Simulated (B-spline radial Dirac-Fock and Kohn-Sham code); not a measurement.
**Internal conversion coefficients of Md at 26.9 keV**

Z = 101 (mendelevium), transition energy 26.9 keV. Calculated with a B-spline atomic structure program, using a Dirac-Hartree-Slater potential of the neutral atom with a Latter tail (no hole, which puts coefficients of high multipoles low close above an edge), finite nucleus with surface currents. The K shell is not open to conversion at this energy. Subshells that would emit electrons below 1 keV are left out.

| subshell | electron energy (keV) | E1 | E2 | E3 | M4 | M5 |
| --- | --- | --- | --- | --- | --- | --- |
| L3 | 5.52 | 1.65 | 5250 | 351000 | 3.82e+08 | 6.59e+09 |
| M1 | 19.49 | 0.148 | 61.8 | 2730 | 9.10e+06 | 1.96e+08 |
| M2 | 19.89 | 0.222 | 1700 | 188000 | 309000 | 6.35e+06 |
| M3 | 21.36 | 0.313 | 1530 | 138000 | 2.33e+08 | 1.17e+10 |
| M4 | 22.00 | 0.116 | 26.2 | 23100 | 2.46e+06 | 1.36e+08 |
| M5 | 22.28 | 0.137 | 13.1 | 43000 | 6.97e+07 | 1.21e+10 |
| N1 | 24.90 | 0.0444 | 19.4 | 1100 | 3.93e+06 | 1.11e+08 |
| N2 | 25.09 | 0.0597 | 486 | 60300 | 157000 | 4.29e+06 |
| N3 | 25.50 | 0.0831 | 441 | 42400 | 7.82e+07 | 4.61e+09 |
| N4 | 25.80 | 0.0314 | 8.26 | 7630 | 986000 | 6.34e+07 |
| N5 | 25.87 | 0.0370 | 3.83 | 14400 | 2.45e+07 | 4.66e+09 |
| N6 | 26.27 | 0.00257 | 0.132 | 32.6 | 57300 | 1.11e+07 |
| N7 | 26.29 | 0.00303 | 0.144 | 15.0 | 53800 | 1.07e+08 |
| total |  | 2.92 | 9830 | 910000 | 8.36e+08 | 4.30e+10 |

Q: For a pure E2 transition, what fraction of decays emits a photon?

A: 1/(1 + α) = 0.000102 with the total α = 9830; the total includes the outer subshells that are not listed.
